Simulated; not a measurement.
`C[CH](C)[Al]([F])[F]` + HI → `[F][Al]([F])[I]` + `CCC` at 400 K and 1 bar (ligand exchange at the Al–C bond).

Computed with an electronic-structure code on PBE0-D4/def2-TZVP structures; ΔE is electronic, products minus reactants. CCSD(T)/CBS is the MP2 limit (def2-TZVPP, def2-QZVPP) plus CCSD(T) − MP2 in def2-TZVPP, frozen cores. def2 core potentials past Kr. For I outer-core shells are correlated without core-valence functions, which leaves a few kJ/mol of doubt a bond. One conformer a species, not always the lowest.

```csv
species,CCSD(T)/CBS energy (Eh),H − E (kJ/mol),S (J/(mol·K))
`C[CH](C)[Al]([F])[F]`,-560.14242,296.2,424.0
HI,-298.03592,25.7,215.0
`[F][Al]([F])[I]`,-739.25894,38.9,339.8
`CCC`,-118.98051,294.1,291.8
```

H − E and S are ideal-gas, rigid-rotor, harmonic terms from PBE0-D4/def2-TZVP, for one conformer and one mirror image of each species. 1 Eh = 2625.50 kJ/mol, R = 8.31446 J/(mol·K).

**Question.** By hand: ΔE, ΔH, ΔS and ΔG.

**Answer.** ΔE = (-739.25894) + (-118.98051) − (-560.14242) − (-298.03592) = -0.06111 Eh = -160.4 kJ/mol. Δ(H − E) = 38.9 + 294.1 − 296.2 − 25.7 = 11.1, so ΔH = -149.3 kJ/mol. ΔS = 339.8 + 291.8 − 424.0 − 215.0 = -7.4 J/(mol·K). ΔG = -149.3 − 400 × (-7.4)/1000 = -146.3 kJ/mol.

**Question.** By hand: the equilibrium constant, and the temperature at which ΔG would vanish if ΔH and ΔS stayed fixed.

**Answer.** log₁₀ K = −ΔG/(RT ln 10) = 19.1. ΔG = 0 at ΔH/ΔS = 20176 K, far beyond where these terms or the molecules hold.

The number of gas molecules stays the same, so ΔS is small and ΔH decides. A doubt of 5 kJ/mol in ΔE shifts log₁₀ K by 0.7 here. Other conformers and mirror images would add mixing entropy, several J/(mol·K) or more a flexible species. Modes under 60 cm⁻¹, often nearly free rotors, make the harmonic entropy too high. These are equilibria of isolated gas molecules and say nothing of rates. Largest T1 diagnostic: 0.011 (customary marks: 0.02 for closed shells, 0.045 for open ones).

Wall-clock times of runs on species here (2 to 13 atoms): PBE0-D4/def2-TZVPP single point (4 runs), 0.35 to 4.3 s each; PBE0-D4/def2-TZVP relaxation (4 runs), 2 s to 1.8 min each; MP2/def2-QZVPP single point (3 runs), 13 to 39 s each; PBE0-D4/def2-TZVP vibrational analysis (4 runs), 3.6 s to 4.3 min each. They ran on 2 to 4 threads of AMD EPYC 7R13 or Arm Neoverse V2 (where recorded). Some hosts were shared, and the program was a development build.
